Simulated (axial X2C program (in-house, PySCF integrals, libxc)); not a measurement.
**Worked dissociation energy of CaRa⁺: PBE0, two-component**

Calculated with an in-house all-electron X2C program for linear molecules (integrals from PySCF). Two-component (2c) means X2C with spin–orbit coupling and atomic mean-field two-electron Coulomb and Gaunt terms. Basis: Ra dyall-v2z [13s15p10d5f], Ca dyall-v2z [9s9p3d] (cores contracted in-house); Gaussian nuclei, density fitting, unrestricted open shells. Masses: Ra 226.025 u, Ca 39.963 u.

Molecular state: Ω = 1/2 (⟨Sz⟩ = 0.50, ⟨Lz⟩ = 0.00 at PBE0).

- E(Ra+) (2M_J = 1): -24999.128799 hartree
- E(Ca) (2M_J = 0): -680.143301 hartree
- E(CaRa⁺) at Re: -25679.300072 hartree
- ωe: 82.8 cm⁻¹
- ωexe: 0.286 cm⁻¹

Problem. Work out De and D0.

Solution. De = -24999.128799 + (-680.143301) − (-25679.300072) = 0.02797 hartree = 0.761 eV. The zero-point energy is ωe/2 − ωexe/4 = 41 cm⁻¹ = 0.005 eV, so D0 = 0.756 eV.

The state is one determinant whose occupation by symmetry is held fixed; it was picked as the lowest of a PBE0 search that is not exhaustive. De is counted from the lowest determinant-based energies of the atoms at the same level, without counterpoise correction. Density functionals use the spin component along the axis (collinear).

Each atomic determinant is the lowest at this level and need not be a pure J level. Totals compare only within one Hamiltonian and basis.

Time and hardware: the calculation behind this (2 atoms in its input) took 15 s of wall time on one thread of Arm Neoverse N1. The host was shared with other jobs.
